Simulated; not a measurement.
Someone proposes this structure and relaxes it. [HfH(OH)2]+, start shape: T-shaped, trans O/O.

```xyz
6

Hf    -0.3352     0.0000     0.0000
O     -0.3352     0.0000     2.3532
H     -1.2144     0.0000     2.7631
O     -0.3352     0.0000    -2.3532
H      0.5439     0.0000    -2.7631
H      1.6762     0.0000     0.0000
```
Charge +1, spin multiplicity 1.

Level of theory: PBE-D3(BJ)/def2-TZVP with def2 ECPs, restricted.

After 12 energy evaluations the energy has fallen by 410.5 kJ/mol and the intended bonds are there, in a shape that is trigonal planar. The end point (C2v): first-order saddle, 294i cm⁻¹. The lowest imaginary mode moves mainly H6. The symmetry of the start probably held the run here.
Pushed off the saddle, the structure relaxes by a further 42.9 kJ/mol and now the bonds are those of the previous point, in a shape that is pyramidal, angles summing to 309° (now against before: sorted bond angles differing by up to 20°). The end point (Cs): minimum.

Final distances Hf1–O2 1.859 Å, Hf1–O4 1.859 Å, Hf1–H6 1.815 Å; angles at Hf1 99, 99, 111°.

Spin–orbit coupling is left out, which matters for heavy atoms. Bonds are judged by distance (1.2 times the sum of covalent radii, 1.32 for bridging hydrogen, 1.5 where pieces are held stiffly; atoms across a flat four-ring of two O, N, S or halogen bridges, and doubly bridged s-block atoms, are not joined).

The first relaxation and Hessian took roughly 40 core-seconds.
